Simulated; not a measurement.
C2H4FNOSi can be A, `N[Si]1(F)C=CO1`, or B, `OC(F)=C=N[SiH3]`.

Computed with an electronic-structure code on PBE0-D4/def2-TZVP structures; ΔE is electronic, products minus reactants. CBS: MP2 limit from def2 TZ/QZ plus the TZ coupled-cluster correction, frozen cores. Functionals use def2-TZVPP. B3LYP here is the variant with VWN-RPA as its local correlation; programs differ in this. One conformer a species, not always the lowest.

A:

Z-matrix (Å, degrees):
```
Si
F 1 1.587
C 1 1.820 2 121.1
O 1 1.713 2 108.6 3 88.1
N 1 1.680 2 105.1 3 -143.5
C 1 2.130 2 123.3 3 46.1
H 3 1.076 1 147.8 2 -75.6
H 5 1.005 1 122.5 2 174.8
H 5 1.006 1 122.2 2 -22.9
H 6 1.087 1 169.5 2 84.1
```

B:

```xyz
10

O     0.232   -1.335   -2.306
C    -0.477   -1.270   -1.165
F    -1.721   -1.785   -1.226
C    -0.069   -0.662   -0.077
N     0.345   -0.155    0.948
Si    0.280    1.527    1.444
H     0.576   -2.228   -2.428
H    -0.389    2.392    0.436
H     1.682    1.958    1.648
H    -0.459    1.558    2.727
```

Question: Which is lower in electronic energy at CCSD(T)/CBS, and by how much? (Best estimate.)

Answer: The calculation gave: A, by 488.8 kJ/mol.

Question: Give E(B) − E(A) in kJ/mol with B2PLYP, PBE-D4, PBE0-D4, CCSD(T)/def2-TZVPP, CCSD/def2-TZVPP, B3LYP, MP2/def2-TZVPP. (Best estimate.)

Answer: The calculation gave: B2PLYP 462.8, PBE-D4 433.6, PBE0-D4 462.3, CCSD(T)/def2-TZVPP 474.9, CCSD/def2-TZVPP 478.7, B3LYP 439.1, MP2/def2-TZVPP 498.3. None reverses the order clearly.

Largest T1 diagnostic: 0.014.

From PBE to PBE0 (25 % exact exchange), in def2-TZVPP and without D4, E(B) − E(A) moves by +29.2 kJ/mol. The D4 term adds +5.0 kJ/mol with B3LYP and +2.3 kJ/mol with PBE0; it sums over pairs of atoms, weighted by their polarisabilities, and B3LYP, whose exchange is more repulsive, gets the larger term.

Wall-clock times of runs on species here (10 atoms): PBE-D4/def2-TZVPP single point (2 runs), 2 to 2.8 s each; PBE0-D4/def2-TZVPP single point (2 runs), 2.4 to 3.2 s each; PBE0-D4/def2-TZVP relaxation (2 runs), 35 to 53 s each; CCSD(T)/def2-TZVPP single point (2 runs), 2.9 to 3 min each. They ran on 4 threads of AMD EPYC 7R43 or Arm Neoverse V2. The hosts were shared, so the times are rough. The program was a development build.
